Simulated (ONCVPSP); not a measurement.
**PBE ONCV dataset for Rh (Z = 45), fully relativistic all-electron reference.**

ONCVPSP 4.0.1 input, shortened (lines: element, Z, core and valence counts, functional; n l f; lmax; l rc ep ncon nbas qcut; lloc lpopt rc5 dvloc0; l nproj debl; icmod fcfact rcfact), PBE, fully relativistic:

```
  Rh 45.00    6    5        4      upf
    1    0    2.00
    2    0    2.00
    2    1    6.00
    3    0    2.00
    3    1    6.00
    3    2   10.00
    4    0    2.00
    4    1    6.00
    4    2    8.00
    5    0    0.50
    5    1    0.50
    2
    0    1.35    0.00    4    8    7.30
    1    1.50    0.00    4    7    8.30
    2    2.15    0.00    4    8    7.70
    4    5    1.15    4.00
    0    2    3.90
    1    2    3.10
    2    1    3.80
    3    5.75    1.00
```

Open shells are filled in proportion to 2j + 1.

**Question.** Does the generator finish with these settings?

**Answer.** Yes, a potential is produced and its reference levels are reproduced.

**Question.** Estimate the cutoffs (Ha) at which the residual kinetic energy of the hardest occupied pseudo-wave falls to 1 and 0.1 mHa per electron.

**Answer.** 24 Ha and 61 Ha.

**Question.** Does the potential have ghost states?

**Answer.** No bound ghost flagged; GHOST(+) flagged for s at 344.6 eV.

Its largest configuration-test error is +5.1 meV (4s2 4p6 4d7 5s2 5p0). 1 of 4 tests not solved or not reliable.

The ONCVPSP run behind this took 6.3 s (wall time) on one thread (processor not recorded).
